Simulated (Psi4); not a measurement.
Input for Psi4:
```
memory 2 GB

molecule mol {
1 3
I     0.000000    0.000000    0.000000
}

set {
  basis def2-tzvp
  reference uhf
}

energy('scf')
print_variables()
```

**Question.** Give the number of basis functions at the level Psi4 with HF/def2-TZVP.

**Answer.** 50

**Question.** Predict the <S^2> from HF/def2-TZVP.

**Answer.** 2.010

**Question.** Predict the total energy from HF/def2-TZVP.

**Answer.** -296.307563 Ha

These values belong to the state on which the SCF converged, which isn't shown to be the lowest.
